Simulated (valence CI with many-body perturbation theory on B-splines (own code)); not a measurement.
# Forbidden lines of Ts68+

Method: configuration interaction combined with many-body perturbation theory (CI+MBPT): three valence electrons over a frozen Dirac-Fock core [Kr] 4d10, radial functions for each j: 7 s, 7 p, 7 d, 7 f, 4 g, 2 h, with the one-electron correlation potential Σ1, the two-electron term Σ2, the three-electron term Σ3, Breit, model QED; selected CI, second order for the rest, scaled by the run's own slope (own B-spline code, finite nucleus).

The last digits are not significant, and no measured levels were compared; by estimate large intervals hold to a few tenths of a per cent, small ones and those within an open d or f shell to about a per cent. The list stops below the first excitations out of the core. Only levels of the ground parity were solved; by the run's estimate the other parity begins above the list, which can be wrong where configurations are misplaced. The start configuration was taken from a lighter ion of the sequence.

Lines 51 to 100 of 120 in falling wavelength, among levels below 2855400 cm⁻¹, chosen from the decays that carry over 1 % of a level's rate. Wavelengths and rates use the calculated energies. Electric multipoles are in the length gauge, E1 and E2 with the static RPA response of the core. Weak lines are less certain than strong ones. Lines between different terms over intervals too small for the method are left out, as are lines whose strength nearly cancels. The highest levels of a list are the least certain. Branching is blank where the lifetime is uncertain.

Levels are named by their leading jj configuration (3d3/2^4 stands for four electrons in 3d with j = 3/2), which in mixed levels can hold well under half, so a name can repeat and another be missing. Letters in brackets count levels of one name in rising energy.

| λ vac (Å) | Upper | Lower | Type | A (s⁻¹) | Branch % |
| --- | --- | --- | --- | --- | --- |
| 221.9 | (4f5/2 4f7/2^2) J=7/2 [a] | (4f5/2^2 4f7/2) J=7/2 [a] | M1 | 6.04e+05 | 22.6 |
| 221.9 | (4f5/2 4f7/2^2) J=15/2 | (4f5/2^2 4f7/2) J=13/2 | M1 | 8.38e+05 | 51.8 |
| 221.3 | (4f5/2 4f7/2^2) J=11/2 [a] | (4f5/2^2 4f7/2) J=13/2 | M1 | 1.06e+05 | 6.5 |
| 220.4 | (4f5/2 4f7/2^2) J=7/2 [a] | (4f5/2^2 4f7/2) J=5/2 [a] | M1 | 1.80e+06 | 67.2 |
| 218.1 | (4f5/2 4f7/2^2) J=7/2 [b] | (4f5/2^2 4f7/2) J=9/2 [b] | M1 | 3.00e+04 | 1.5 |
| 217.1 | (4f7/2^3) J=11/2 | (4f5/2 4f7/2^2) J=9/2 [b] | M1 | 1.23e+06 | 34.5 |
| 215.9 | (4f5/2 4f7/2^2) J=3/2 [a] | (4f5/2^2 4f7/2) J=3/2 [a] | M1 | 2.15e+06 | 80.4 |
| 214.2 | (4f5/2 4f7/2^2) J=3/2 [a] | (4f5/2^2 4f7/2) J=5/2 [a] | M1 | 3.04e+05 | 11.4 |
| 213.6 | (4f7/2^3) J=3/2 | (4f5/2 4f7/2^2) J=5/2 [a] | M1 | 1.19e+06 | 32.9 |
| 213.5 | (4f5/2 4f7/2^2) J=13/2 [a] | (4f5/2^2 4f7/2) J=11/2 [a] | M1 | 3.17e+06 | 90.5 |
| 212.7 | (4f7/2^3) J=9/2 | (4f5/2 4f7/2^2) J=7/2 [a] | M1 | 1.49e+06 | 42.1 |
| 211.8 | (4f5/2 4f7/2^2) J=3/2 [b] | (4f5/2^2 4f7/2) J=3/2 [b] | M1 | 6.60e+05 | 22.6 |
| 211.5 | (4f5/2 4f7/2^2) J=3/2 [b] | (4f5/2^2 4f7/2) J=1/2 | M1 | 1.39e+06 | 47.7 |
| 211.2 | (4f5/2 4f7/2^2) J=3/2 [b] | (4f5/2^2 4f7/2) J=5/2 [b] | M1 | 4.14e+05 | 14.2 |
| 211.0 | (4f5/2 4f7/2^2) J=9/2 [a] | (4f5/2^2 4f7/2) J=9/2 [a] | M1 | 1.90e+06 | 66.9 |
| 210.7 | (4f7/2^3) J=9/2 | (4f5/2 4f7/2^2) J=11/2 [a] | M1 | 4.08e+05 | 11.5 |
| 208.3 | (4f5/2^2 4f7/2) J=9/2 [a] | (4f5/2^3) J=9/2 | M1 | 1.29e+06 | 99.9 |
| 206.8 | (4f5/2 4f7/2^2) J=13/2 [b] | (4f5/2^2 4f7/2) J=15/2 | M1 | 1.24e+05 | 13.4 |
| 205.6 | (4f5/2 4f7/2^2) J=5/2 [b] | (4f5/2^2 4f7/2) J=3/2 [b] | M1 | 6.25e+05 | 18.4 |
| 205.6 | (4f5/2 4f7/2^2) J=11/2 [a] | (4f5/2^2 4f7/2) J=9/2 [a] | M1 | 1.04e+06 | 64.0 |
| 205.3 | (4f7/2^3) J=9/2 | (4f5/2 4f7/2^2) J=9/2 [a] | M1 | 1.44e+06 | 40.6 |
| 205.0 | (4f5/2 4f7/2^2) J=5/2 [b] | (4f5/2^2 4f7/2) J=5/2 [b] | M1 | 1.37e+06 | 40.4 |
| 204.1 | (4f5/2 4f7/2^2) J=9/2 [b] | (4f5/2^2 4f7/2) J=7/2 [a] | M1 | 2.30e+05 | 8.8 |
| 204.0 | (4f5/2 4f7/2^2) J=5/2 [a] | (4f5/2^2 4f7/2) J=3/2 [a] | M1 | 5.57e+05 | 33.7 |
| 203.8 | (4f5/2 4f7/2^2) J=5/2 [a] | (4f5/2^2 4f7/2) J=7/2 [a] | M1 | 4.57e+05 | 27.6 |
| 203.8 | (4f5/2 4f7/2^2) J=7/2 [a] | (4f5/2^2 4f7/2) J=9/2 [a] | M1 | 5.28e+04 | 2.0 |
| 203.5 | (4f7/2^3) J=15/2 | (4f5/2 4f7/2^2) J=13/2 [a] | M1 | 2.44e+06 | 70.7 |
| 203.0 | (4f5/2 4f7/2^2) J=17/2 | (4f5/2^2 4f7/2) J=15/2 | M1 | 8.42e+05 | 99.7 |
| 202.5 | (4f5/2 4f7/2^2) J=5/2 [a] | (4f5/2^2 4f7/2) J=5/2 [a] | M1 | 1.97e+05 | 11.9 |
| 201.9 | (4f7/2^3) J=3/2 | (4f5/2 4f7/2^2) J=3/2 [a] | M1 | 1.91e+06 | 52.6 |
| 201.7 | (4f5/2 4f7/2^2) J=9/2 [c] | (4f5/2^2 4f7/2) J=9/2 [b] | M1 | 3.87e+05 | 36.4 |
| 201.5 | (4f5/2^2 4f7/2) J=5/2 [b] | (4f5/2^3) J=3/2 | M1 | 5.49e+05 | 37.5 |
| 201.2 | (4f5/2^2 4f7/2) J=1/2 | (4f5/2^3) J=3/2 | M1 | 9.89e+05 | 99.8 |
| 200.9 | (4f5/2^2 4f7/2) J=3/2 [b] | (4f5/2^3) J=3/2 | M1 | 1.33e+04 |  |
| 200.1 | (4f5/2 4f7/2^2) J=5/2 [c] | (4f5/2^2 4f7/2) J=7/2 [c] | M1 | 1.12e+06 | 68.8 |
| 199.4 | (4f5/2 4f7/2^2) J=7/2 [b] | (4f5/2^2 4f7/2) J=5/2 [b] | M1 | 1.40e+06 | 69.8 |
| 198.4 | (4f7/2^3) J=11/2 | (4f5/2 4f7/2^2) J=11/2 [a] | M1 | 5.78e+05 | 16.3 |
| 196.6 | (4f5/2 4f7/2^2) J=5/2 [b] | (4f5/2^2 4f7/2) J=7/2 [b] | M1 | 5.57e+05 | 16.4 |
| 195.2 | (4f5/2 4f7/2^2) J=1/2 | (4f5/2^2 4f7/2) J=3/2 [a] | M1 | 1.01e+05 | 6.0 |
| 194.3 | (4f5/2^2 4f7/2) J=13/2 | (4f5/2^3) J=9/2 | E2 | 1.74e+02 | 3.6 |
| 193.5 | (4f7/2^3) J=11/2 | (4f5/2 4f7/2^2) J=9/2 [a] | M1 | 6.52e+05 | 18.3 |
| 193.4 | (4f5/2 4f7/2^2) J=9/2 [a] | (4f5/2^2 4f7/2) J=11/2 [a] | M1 | 2.76e+05 | 9.7 |
| 192.4 | (4f5/2 4f7/2^2) J=11/2 [b] | (4f5/2^2 4f7/2) J=13/2 | M1 | 1.34e+05 | 9.4 |
| 192.2 | (4f5/2^2 4f7/2) J=7/2 [a] | (4f5/2^3) J=9/2 | M1 | 3.18e+05 | 85.8 |
| 191.6 | (4f5/2 4f7/2^2) J=13/2 [b] | (4f5/2^2 4f7/2) J=13/2 | M1 | 3.86e+05 | 41.6 |
| 191.5 | (4f5/2 4f7/2^2) J=7/2 [b] | (4f5/2^2 4f7/2) J=7/2 [b] | M1 | 2.00e+05 | 10.0 |
| 188.8 | (4f5/2 4f7/2^2) J=11/2 [a] | (4f5/2^2 4f7/2) J=11/2 [a] | M1 | 3.60e+05 | 22.1 |
| 188.1 | (4f5/2 4f7/2^2) J=7/2 [c] | (4f5/2^2 4f7/2) J=9/2 [b] | M1 | 7.26e+05 | 62.7 |
| 186.6 | (4f5/2 4f7/2^2) J=9/2 [c] | (4f5/2^2 4f7/2) J=11/2 [b] | M1 | 4.70e+05 | 44.2 |
| 184.5 | (4f5/2 4f7/2^2) J=3/2 [b] | (4f5/2^2 4f7/2) J=5/2 [a] | M1 | 4.47e+05 | 15.3 |

Run time: the run behind this took 36 s of wall time on one thread of Intel Xeon at 2.3 GHz. The host was shared with other jobs, which can slow a run.
